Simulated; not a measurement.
Reactions of GaH$_{6}$NO$_{2}$Si (`[NH2][GaH][O][SiH2]O`).

Program: an electronic-structure code. Geometries: PBE0-D4/def2-TZVP. ΔE: electronic, gas phase. CBS: MP2 limit from def2 TZ/QZ plus the TZ coupled-cluster correction, frozen cores. This one scheme is used for every species, atoms too. DFT in def2-TZVPP. Open shells (•) are unrestricted, without spin–orbit coupling. Spin–orbit coupling would lower the free atoms: a little for O, Si; clearly for Ga. For As, Ga outer-core shells are correlated without core-valence functions, so the limit isn't a true one: a few kJ/mol of doubt a bond, and 10 to 20 or more in all where bonds break to atoms. Scalar relativity is left out up to krypton. One conformer a species, not always the lowest.

| reaction | CCSD(T)/CBS(def2) (kcal/mol) |
| --- | --- |
| `[NH2][GaH][O][SiH2]O` + `C=N` → `N=[CH][GaH][NH2]` + `O[SiH2]O` | ? |
| `[NH2][GaH][O][SiH2]O` + NH₃ → `[NH2][GaH][NH2]` + `O[SiH2]O` | 10.7 |
| `[NH2][GaH][O][SiH2]O` → Ga• + 6 H• + N• + 2 O• + Si• | 914.7 |
| `[NH2][GaH][O][SiH2]O` + arsine → `O[SiH2][AsH2]` + `[NH2][GaH][OH]` | 26.1 |
| `[NH2][GaH][O][SiH2]O` → `[NH2][GaH]`• + `[O][SiH2]O`• | 122.5 |
| `[NH2][GaH][O][SiH2]O` + `O=C[SiH2][SiH2]F` → `[NH2][GaH][SiH2]C=O` + `O[SiH2]O[SiH2]F` | ? |

(1) Fill in the missing values. (Best estimate.)

Largest T1 diagnostic: 0.019, for `[O][SiH2]O`•.

Results:

(1) The calculation gave: `[NH2][GaH][O][SiH2]O` + `C=N` → `N=[CH][GaH][NH2]` + `O[SiH2]O`: +23.3 kcal/mol; `[NH2][GaH][O][SiH2]O` + `O=C[SiH2][SiH2]F` → `[NH2][GaH][SiH2]C=O` + `O[SiH2]O[SiH2]F`: -18.0 kcal/mol.

Wall times of runs on species here (4 to 11 atoms): PBE0-D4/def2-TZVPP single point (14 runs), 0.35 to 8.5 s each on 2 to 4 threads; PBE0-D4/def2-TZVP vibrational analysis (11 runs), 4.7 s to 2 min each on 2 to 4 threads, plus one NVIDIA H100 GPU for one of the runs. They ran on various AMD EPYC and Arm Neoverse processors (where recorded). Some hosts and some GPUs were shared, and the program was a development build.
